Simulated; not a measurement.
Reactions of CH6AlFSi, SMILES `[CH3][AlH][SiH2]F`.

Isolated molecules relaxed with PBE0-D4/def2-TZVP; ΔE leaves out vibrations. CBS: MP2 limit from def2 TZ/QZ plus the TZ coupled-cluster correction, frozen cores. This one scheme is used for every species. Functionals use def2-TZVPP. Elements past krypton have def2 core potentials. For Sn, Te outer-core shells are correlated without core-valence functions, which leaves a few kJ/mol of doubt a bond. Each species was taken in one conformer, which may not be the lowest.

```tsv
reaction	ωB97X-V (kcal/mol)	MP2/CBS(def2) (kcal/mol)	CCSD/CBS(def2) (kcal/mol)	B2PLYP (kcal/mol)
`[CH3][AlH][SiH2]F` + `COCCOC` → `COC[SiH2]F` + `CO[CH2][AlH][CH3]`	3.3	0.9	3.1	2.4
`[CH3][AlH][SiH2]F` + `[F][SnH]([SH])[Cl]` → `C[S][SnH]([F])[Cl]` + `F[SiH2][AlH2]`	12.6	12.9	13.1	13.6
`[CH3][AlH][SiH2]F` + CH₄ → `[CH3][AlH][SiH2]C` + H–F	31.8	30.4	31.4	33.2
`[CH3][AlH][SiH2]F` + `BBC` → `BBCC` + `F[SiH2][AlH2]`	12.2	13.6	12.7	13.4
`[CH3][AlH][SiH2]F` + `CBO` → `CBO[SiH2]F` + `[CH3][AlH2]`	-26.1	-29.0	-27.5	-27.5
`[CH3][AlH][SiH2]F` + H₂O → `[CH3][AlH][OH]` + `F[SiH3]`	-36.2	-38.7	-36.5	-38.7
`[CH3][AlH][SiH2]F` + `BO` → `B[O][AlH][CH3]` + `F[SiH3]`	-35.7	-39.1	-37.2	-38.2
`[CH3][AlH][SiH2]F` + `O[SiH2][SiH3]` → `F[SiH2]O[SiH2][SiH3]` + `[CH3][AlH2]`	-32.6	-35.4	-33.9	-33.7
`[CH3][AlH][SiH2]F` + `[AlH2][SH]` → `F[SiH2][S][AlH2]` + `[CH3][AlH2]`	-18.4	-22.0	-18.7	-18.5
`[CH3][AlH][SiH2]F` + H₂Te → `[CH3][AlH][TeH]` + `F[SiH3]`	-31.1	-37.3	-33.3	-32.9
```

Question: Give the CCSD(T)/CBS values in the same order. (Best estimate.)

Answer: The calculation gave: 2.7, 12.9, 30.5, 12.9, -26.9, -36.2, -36.5, -33.3, -18.9, -33.5 kcal/mol.

Largest T1 diagnostic: 0.014, for `BO`.

Wall-clock times of runs on species here (2 to 16 atoms): PBE0-D4/def2-TZVPP single point (26 runs), 0.15 to 3.9 s each on 2 to 4 threads, plus one NVIDIA H100 GPU for one of the runs; PBE0-D4/def2-TZVP vibrational analysis (23 runs), 0.8 s to 3.9 min each on 2 to 4 threads, plus one NVIDIA H100 GPU for one of the runs. They ran on various AMD EPYC, Arm Neoverse and Intel Xeon processors (where recorded). Some hosts and some GPUs were shared, and the program was a development build.
